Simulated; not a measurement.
Saddle point of C2H6BFS, closed shell (C₂H₆BFS ([CH3][CH2][B]([F])[SH]) → C₂H₆ (CC) + BSF; bonds formed: C2–H5; bonds broken: B1–C2, S4–H5), PBE0-D4/def2-TZVP structure:

```
11
angstrom
B 0.5348 -0.0829 1.3682
C -0.1628 0.5961 -0.1428
C -0.5455 -0.5678 -1.0393
S 2.1556 0.3104 1.7342
H 1.0637 0.6758 0.3583
F -0.4202 -0.8245 1.9104
H 0.3027 1.4002 -0.7343
H -1.0011 1.0842 0.3619
H -1.1707 -0.2273 -1.8672
H 0.3437 -1.0386 -1.4632
H -1.1000 -1.3255 -0.4862
```

Energies are electronic, without zero-point energy. Barriers and step energies count from the start structure reached by relaxing down the imaginary mode; all methods use the PBE0-D4 structures, on which another method's saddle can fall below an end. Program: an electronic-structure code. Basis: def2-TZVPP, with def2-QZVPP for the basis limit. Cores are frozen in the correlated methods. B3LYP uses VWN-RPA correlation. Extrapolation: Hartree–Fock as exp(−7.88 √X), correlation as X^−2.97.

| method | barrier (eV) | step energy (eV) |
| --- | --- | --- |
| SPW92 | 1.943 | 1.069 |
| PBE-D4 | 2.108 | 0.763 |
| BLYP-D4 | 2.294 | 0.588 |
| r2SCAN-D4 | 2.248 | 0.780 |
| B97M-V | 2.369 | 0.677 |
| PBE0-D4 | 2.323 | 0.865 |
| B3LYP-D4 | ? | 0.690 |
| r2SCAN0-D4 | 2.396 | 0.857 |
| BHLYP-D4 | ? | 0.801 |
| CAM-B3LYP-D4 | ? | 0.798 |
| wB97X-V | 2.564 | 0.874 |
| wB97M-V | 2.490 | 0.792 |
| B2PLYP | 2.460 | 0.653 |
| PBE-QIDH | 2.441 | 0.863 |
| RPA on PBE | 2.516 | 0.668 |
| HF | 3.190 | 0.674 |
| MP2 | 2.362 | 0.688 |
| CCSD | 2.654 | 0.751 |
| CCSD(T) | 2.506 | 0.721 |

Question: Fill in the withheld barriers. (An estimate is asked for; the value comes from the calculation.)

Answer: By the calculation: CAM-B3LYP-D4 2.563; B3LYP-D4 2.453; BHLYP-D4 2.719 eV. Each is the energy of the saddle less that of the start structure, by the same method.

For comparison, the barrier by CCSD(T) at an estimated basis limit (MP2 extrapolated from triple and quadruple zeta, plus CCSD(T) − MP2 in triple zeta) is 2.474 eV.

The T1 diagnostic stays at or below 0.015.

Labels in which every atom is bracketed show which atoms are joined, not bond orders.

For scale, one of the runs: CCSD(T)/def2-TZVPP, 250 basis functions, launched by `dft run in.yaml --threads 4 --pin off --events-out ev --progress --plain --max-ram 9574MiB`. Time: 2.3 min of wall clock on 4 CPU threads of an Arm Neoverse V2; the host was shared. Peak host memory: 5.5 GiB.
